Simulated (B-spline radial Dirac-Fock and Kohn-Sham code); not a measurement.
## Photoemission from Fl at 1030 eV, detector at θ = 54.7°, φ = 180°

System: the free flerovium atom, 1s2 2s2 2p6 3s2 3p6 3d10 4s2 4p6 4d10 4f14 5s2 5p6 5d10 5f14 6s2 6p6 6d10 7s2 7p2 (predicted ground configuration). Level of theory: Dirac-Hartree-Slater photoionisation with a Latter tail; cross sections with all multipoles, angular parameters from the dipole term and its interference with E2; a radial finite-basis atomic code. Thresholds are orbital energies of the model. For linearly polarised light dσ/dΩ = σ/(4π) [1 + β P₂(cos θ) + (δ + γ cos²θ) sin θ cos φ], with θ from the polarisation vector and φ the angle between the beam and the projection of the electron momentum on the plane normal to the polarisation. The dipole factor is 1 + βP₂ and the non-dipole term is the rest of the bracket. Open shells are filled statistically over j.

```csv
subshell,threshold (eV),σ (kb),β,γ,δ,dipole factor,non-dipole term,dσ/dΩ (kb/sr)
5s,865.0,24.4,-0.44,0.00,0.037,1.000,-0.031,1.88
5p1/2,754.6,20.0,0.80,0.20,0.046,1.001,-0.093,1.45
5p3/2,507.4,85.7,0.03,0.08,0.097,1.000,-0.102,6.12
5d3/2,343.6,81.7,-0.16,0.07,0.127,1.000,-0.123,5.71
5d5/2,308.8,144,0.60,0.28,0.068,1.001,-0.133,9.95
5f5/2,113.3,206,0.66,0.02,0.001,1.001,-0.006,16.3
5f7/2,105.6,271,0.75,0.00,0.002,1.001,-0.001,21.5
6s,169.7,7.14,-0.05,0.33,0.023,1.000,-0.108,0.506
6p1/2,128.1,4.35,0.03,0.26,0.030,1.000,-0.095,0.313
6p3/2,73.19,20.7,0.42,0.28,0.043,1.000,-0.111,1.47
6d3/2,24.21,13.5,0.17,0.22,0.061,1.000,-0.110,0.957
6d5/2,19.46,21.4,0.89,0.32,0.024,1.001,-0.108,1.52
7s,18.07,1.13,0.06,0.39,0.021,1.000,-0.124,0.0785
7p1/2,8.88,0.156,0.00,0.35,0.019,1.000,-0.111,0.0110
7p3/2,4.32,0.402,0.46,0.29,0.037,1.000,-0.111,0.0285
```

Values without a named source are computed, but for edge energies of neutral atoms, which are taken from tables.
